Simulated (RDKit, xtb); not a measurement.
Species: C$_{6}$H$_{9}$N, charge 0, multiplicity 1. SMILES: Cc1ccc(C)[nH]1

Atoms: C1, C2, C3, C4, C5, N6, C7, H8, H9, H10, H11, H12, H13, H14, H15, H16. Bonds: C1-C2, C1-H8, C1-H9, C1-H10, C2-C3, C2-N6, C3-C4, C3-H11, C4-C5, C4-H12, C5-N6, C5-C7, N6-H13, C7-H14, C7-H15, C7-H16.

Optimised bond lengths (Å) and angles (degrees) at several levels: GFN-FF with xtb; MMFF94 with RDKit; UFF with RDKit.

| coordinate | GFN-FF | MMFF94 | UFF |
|---|---|---|---|
| C1-C2 | 1.480 | 1.483 | … |
| C1-H8 | 1.091 | 1.095 | … |
| C1-H10 | 1.091 | 1.095 | … |
| C2-C3 | 1.378 | 1.380 | … |
| C2-N6 | 1.374 | 1.374 | … |
| C3-C4 | 1.401 | 1.415 | … |
| C3-H11 | 1.078 | 1.082 | 1.082 |
| N6-H13 | 1.022 | 1.012 | … |
| C2-C1-H8 | 110.7 | 110.6 | … |
| C2-C1-H10 | 111.2 | 111.0 | … |

Complete the blanks.


- C1-C2, UFF: 1.494
- C1-H8, UFF: 1.110
- C1-H10, UFF: 1.111
- C2-C3, UFF: 1.383
- C2-N6, UFF: 1.346
- C3-C4, UFF: 1.381
- N6-H13, UFF: 1.045
- C2-C1-H8, UFF: 109.5
- C2-C1-H10, UFF: 110.7
